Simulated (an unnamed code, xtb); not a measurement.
Ranking isomers of C2H11GeNSi

10 gas-phase structures of C2H11GeNSi, from a drawn sample of its isomers (lower ones may exist). Each was relaxed with GFN2-xTB; where two conformers were screened, the lower at r2SCAN-D4/def2-SVP//GFN2-xTB is listed:

A. `CN[SiH2][CH2][GeH3]`, a singlet
B. `CC[NH][GeH2][SiH3]`, a singlet
C. `C[N](C)[GeH2][SiH3]`, a singlet
D. `[CH3][GeH2][N](C)[SiH3]`, a singlet
E. `CC[N]([SiH3])[GeH3]`, a singlet
F. `C[CH2][GeH2][NH][SiH3]`, a singlet
G. `CCN[SiH2][GeH3]`, a singlet
H. `C[CH2][Ge@H]([NH2])[SiH3]`, a singlet
I. `C[SiH](C)[NH][GeH3]`, a singlet
J. `[CH3][GeH2][CH2][SiH2]N`, a singlet

Problem. Which do you expect lowest at r2SCAN-D4/def2-SVP//GFN2-xTB, and how would the others follow?

Solution. Calculated order at r2SCAN-D4/def2-SVP//GFN2-xTB: I (0.0), J (8.1), F (15.0), D (21.6), A (22.4), H (24.2), G (25.1), E (26.9), B (34.1), C (41.0) kcal/mol. Less than 1 kcal/mol parts D and A; H and G, so the order within those pairs means little.

Energies above the lowest of each column, in kcal/mol; the last columns are at r2SCAN-D4/def2-SVP geometries and were run for some of them only (a dash: not run or not comparable):

```
structure  GFN2-xTB  HF/STO-3G  r2SCAN-D4/def2-SVP//GFN2-xTB  r2SCAN-D4/def2-SVP  CCSD(T)/def2-SVP + ΔMP2/def2-TZVPP
        I       9.2        0.0                           0.0                 0.0                                 0.0
        J      19.1       17.2                           8.1                 8.4                                 6.9
        F       4.0       18.6                          15.0                15.0                                14.2
        D       6.8       20.4                          21.6                   –                                   –
        A      17.5       26.1                          22.4                   –                                   –
        H      18.0       24.2                          24.2                   –                                   –
        G       2.2       27.2                          25.1                   –                                   –
        E       0.0       26.2                          26.9                   –                                   –
        B      14.1       29.8                          34.1                   –                                   –
        C      16.2       34.7                          41.0                   –                                   –
```

CCSD(T)/def2-SVP + ΔMP2/def2-TZVPP puts I lowest of those it was run on; GFN2-xTB picks E. Flexible structures stand in one conformer each, not always the lowest. Frequencies (GFN2-xTB) were run for F, I, J alone. The ΔMP2 step shifts differences by up to 4.0 kcal/mol, which makes them less sure. ΔMP2 is the change of the MP2 energy from the smaller to the larger basis.

Over these structures GFN2-xTB departs from r2SCAN-D4/def2-SVP//GFN2-xTB by 10.7 kcal/mol on average once a common shift is removed. The r2SCAN-D4/def2-SVP//GFN2-xTB energy: about 2.2 s on a shared host (unnamed code, xtb 6.7.1).

Hardware for the timed runs behind this: 4 threads of Arm Neoverse V1. The machines were shared with other jobs. The unnamed code was a development build.
